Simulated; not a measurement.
Reactions of F$_{2}$GeH$_{4}$OSi, SMILES `[F][GeH]([F])[O][SiH3]`.

Isolated molecules relaxed with PBE0-D4/def2-TZVP; ΔE leaves out vibrations. CBS: MP2 limit from def2 TZ/QZ plus the TZ coupled-cluster correction, frozen cores. This one scheme is used for every species. Functionals use def2-TZVPP. For Ge, Se outer-core shells are correlated without core-valence functions, which leaves a few kJ/mol of doubt a bond. Scalar relativity is left out up to krypton. One conformer a species, not always the lowest.

| reaction | RPA@PBE/def2-TZVPP (eV) | B2PLYP (eV) | HF/CBS(def2) (eV) | MP2/CBS(def2) (eV) |
| --- | --- | --- | --- | --- |
| `[F][GeH]([F])[O][SiH3]` + H₂O → `[OH][GeH]([F])[F]` + silanol | 0.15 | 0.10 | 0.17 | 0.16 |
| `[F][GeH]([F])[O][SiH3]` + CH₃NH₂ → `CN[SiH3]` + `[OH][GeH]([F])[F]` | 0.57 | 0.55 | 0.70 | 0.54 |
| `[F][GeH]([F])[O][SiH3]` + H₂Se → `[F][GeH]([F])[SeH]` + silanol | 0.13 | 0.04 | 0.23 | 0.01 |
| `[F][GeH]([F])[O][SiH3]` + `FCS` → `FCS[SiH3]` + `[OH][GeH]([F])[F]` | 0.53 | 0.50 | 0.72 | 0.44 |
| `[F][GeH]([F])[O][SiH3]` + CH₃SH → `C[S][GeH]([F])[F]` + silanol | 0.20 | 0.14 | 0.36 | 0.09 |
| `[F][GeH]([F])[O][SiH3]` + `[SiH3][NH][GeH3]` → `[SiH3][N]([SiH3])[GeH3]` + `[OH][GeH]([F])[F]` | 0.38 | 0.45 | 0.64 | 0.36 |
| `[F][GeH]([F])[O][SiH3]` + propene → `C=C[CH2][GeH]([F])[F]` + silanol | 0.63 | 0.66 | 0.89 | 0.58 |
| `[F][GeH]([F])[O][SiH3]` + `O=C[SiH](O)Cl` → `O=C[SiH](Cl)O[SiH3]` + `[OH][GeH]([F])[F]` | -0.06 | -0.05 | -0.04 | -0.07 |
| `[F][GeH]([F])[O][SiH3]` + `O[Si](O)(O)F` → `O[Si](O)(F)O[SiH3]` + `[OH][GeH]([F])[F]` | -0.07 | -0.08 | -0.08 | -0.07 |
| `[F][GeH]([F])[O][SiH3]` + `[OH][GeH2][SiH3]` → `[OH][GeH]([SiH3])[SiH3]` + `[OH][GeH]([F])[F]` | 0.85 | 0.85 | 1.16 | 0.85 |

Task: Give the CCSD(T)/CBS values in the same order. (An estimate is asked.)

Result: the program gave: 0.17, 0.56, 0.05, 0.47, 0.12, 0.38, 0.59, -0.06, -0.07, 0.81 eV.

Largest T1 diagnostic: 0.014, for `O=C[SiH](O)Cl`.

Wall times of runs on species here (3 to 13 atoms): PBE0-D4/def2-TZVPP single point (22 runs), 0.2 to 5.5 s each on 2 to 4 threads, plus one NVIDIA H100 GPU for one of the runs; PBE0-D4/def2-TZVP vibrational analysis (21 runs), 0.8 s to 4 min each on 2 to 4 threads, plus one NVIDIA H100 GPU for one of the runs. They ran on various AMD EPYC, Arm Neoverse and Intel Xeon processors (where recorded). Some hosts and some GPUs were shared, so the times are rough. The program was a development build.
